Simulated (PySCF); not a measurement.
C₅H₆O₂, SMILES C#CCC1OCO1. Heavy atoms are numbered as in [CH:1]#[C:2][CH2:3][CH:4]1[O:5][CH2:6][O:7]1. Hydrogens are named by the atom that carries them.

Geometry optimised at PBE0-D3(BJ)/def2-SVP. The structure was generated by enumeration, and PubChem lists no compound with its InChIKey, so it may never have been made. Other conformers were not sampled.

The numbers are results of PySCF with PBE/def2-TZVP, not measurements.

ESP charges are fitted to the potential on shells at 1.4 to 2.0 van der Waals radii. Atomic charges (e), one atom of each kind:

| atom | ESP fit | meta-Löwdin | Löwdin | Mulliken |
|---|---|---|---|---|
| C1 (CH) | -0.62 | -0.22 | -0.10 | -0.14 |
| C2 | 0.36 | -0.03 | -0.11 | -0.06 |
| C3 (CH2) | -0.71 | -0.24 | … | -0.19 |
| C4 (CH) | 0.71 | 0.31 | -0.39 | 0.23 |
| O5 | -0.46 | -0.39 | 0.19 | -0.30 |
| C6 (CH2) | 0.33 | 0.19 | … | 0.13 |
| H on C1 | 0.34 | 0.17 | 0.13 | 0.16 |
| H on C3 | 0.22 | 0.15 | … | 0.12 |
| H on C4 | -0.03 | 0.09 | … | 0.07 |
| H on C6 | 0.06 | 0.11 | … | 0.09 |

Fill in the missing entries. (An estimate is asked for; the answer gives what the named calculation found.)


- C3 (CH2), Löwdin: -0.23
- C6 (CH2), Löwdin: -0.36
- H on C3, Löwdin: 0.17
- H on C4, Löwdin: 0.13
- H on C6, Löwdin: 0.11

Give the Mayer and Wiberg (Löwdin basis) orders of the bonds. (The exact figures need the calculation; the answer reports its results.)


```csv
bond,Mayer,Wiberg
C1–C2,2.67,2.95
C2–C3,1.25,1.30
C3–C4,0.99,1.19
C4–O5,1.04,1.44
O5–C6,1.04,1.46
C4–O7,1.04,1.44
C6–O7,1.04,1.46
```
